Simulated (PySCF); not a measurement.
Continuum solvent and chemical shifts

Molfile (atoms numbered from 1):
```
C6H11O2P
     RDKit          3D

 20 20  0  0  0  0  0  0  0  0999 V2000
    2.7793    0.4632   -0.9634 C   0  0  0  0  0  0  0  0  0  0  0  0
    1.7100    0.8503    0.0161 C   0  0  0  0  0  0  0  0  0  0  0  0
    1.3982    1.9915    0.2551 O   0  0  0  0  0  0  0  0  0  0  0  0
    0.9740   -0.3026    0.6838 C   0  0  0  0  0  0  0  0  0  0  0  0
   -0.2047   -1.0642   -0.4840 P   0  0  1  0  0  5  0  0  0  0  0  0
    0.4331   -1.7778   -1.6349 O   0  0  0  0  0  0  0  0  0  0  0  0
   -1.7228   -1.4956    0.3608 C   0  0  0  0  0  0  0  0  0  0  0  0
   -1.7704   -0.1948   -0.5063 C   0  0  1  0  0  0  0  0  0  0  0  0
   -2.0650    1.1447    0.1170 C   0  0  0  0  0  0  0  0  0  0  0  0
    3.1592    1.3532   -1.4792 H   0  0  0  0  0  0  0  0  0  0  0  0
    3.6046   -0.0404   -0.4343 H   0  0  0  0  0  0  0  0  0  0  0  0
    2.3691   -0.2702   -1.6780 H   0  0  0  0  0  0  0  0  0  0  0  0
    1.6635   -1.1137    0.9672 H   0  0  0  0  0  0  0  0  0  0  0  0
    0.4428    0.0668    1.5706 H   0  0  0  0  0  0  0  0  0  0  0  0
   -1.7766   -1.3680    1.4483 H   0  0  0  0  0  0  0  0  0  0  0  0
   -2.2989   -2.3508   -0.0081 H   0  0  0  0  0  0  0  0  0  0  0  0
   -2.2868   -0.3700   -1.4599 H   0  0  0  0  0  0  0  0  0  0  0  0
   -1.4866    1.3102    1.0370 H   0  0  0  0  0  0  0  0  0  0  0  0
   -3.1345    1.2259    0.3709 H   0  0  0  0  0  0  0  0  0  0  0  0
   -1.8119    1.9623   -0.5731 H   0  0  0  0  0  0  0  0  0  0  0  0
  1  2  1  0
  2  3  2  0
  2  4  1  0
  5  4  1  1
  5  6  2  0
  5  7  1  0
  7  8  1  0
  8  9  1  0
  8  5  1  0
  1 10  1  0
  1 11  1  0
  1 12  1  0
  4 13  1  0
  4 14  1  0
  7 15  1  0
  7 16  1  0
  8 17  1  6
  9 18  1  0
  9 19  1  0
  9 20  1  0
M  END
```

GIAO PBE0/pcSseg-1 in PySCF 2.14 on one PBE0-D3(BJ)/def2-SVP conformer, non-relativistic, equivalent nuclei averaged. Solvents enter as an IEF-PCM continuum (chloroform with ε = 4.7, acetone with ε = 20.5) around the gas-phase geometry. Shifts are referred to TMS computed in the same medium.

Gas phase, δ in ppm: C2 205.6, C4 44.9, C1 34.0, C8 19.6, C7 19.4, C9 17.2, H13 3.34, H10/H11/H12 2.58, H16 1.90, H14 1.81, H17 1.76, H18/H19/H20 1.21, H15 0.47. Dipole moment 2.69 D.

Question: How does each δ change in the continuum?

Answer: 
```
      atoms                                          environment  Δδ, chloroform  Δδ, acetone
         C2                               ketone carbonyl carbon            +5.6         +7.5
         C4                 sp3 CH2 bonded to P, α to a carbonyl            +1.0         +1.3
         C1                        methyl carbon α to a carbonyl            +1.2         +1.6
         C8                           three-membered-ring carbon            +1.3         +1.8
         C7                           three-membered-ring carbon            +1.1         +1.4
         C9                                        methyl carbon            +0.1         +0.1
        H13  hydrogen on an sp3 CH2 bonded to P, α to a carbonyl           +0.33        +0.44
H10/H11/H12          hydrogen on a methyl carbon α to a carbonyl           +0.04        +0.04
        H16             hydrogen on a three-membered-ring carbon           +0.18        +0.22
        H14  hydrogen on an sp3 CH2 bonded to P, α to a carbonyl           +0.24        +0.35
        H17             hydrogen on a three-membered-ring carbon           +0.21        +0.26
H18/H19/H20                          hydrogen on a methyl carbon           +0.01        +0.01
        H15             hydrogen on a three-membered-ring carbon           +0.30        +0.44
```

Changes are relative to the gas phase. The dipole moment becomes 3.41 D in chloroform, 3.71 D in acetone.

Question: Which of the listed nuclei move most (in ppm), and what does the model miss? (N and O are left out, as their reference compounds move with the solvent too.)

Answer: C2 (ketone carbonyl carbon, +7.5 ppm) in acetone. A continuum only polarises the solute; specific hydrogen bonds, the anisotropy of aromatic solvents and changes of geometry or conformer are outside it.

Cost: 3 timed runs behind this (PBE0/pcSseg-1 NMR shielding; inputs of 20 atoms) took 29 to 35 s of wall time each, on one thread of Intel Xeon 6975P-C. The hosts were shared with other jobs.
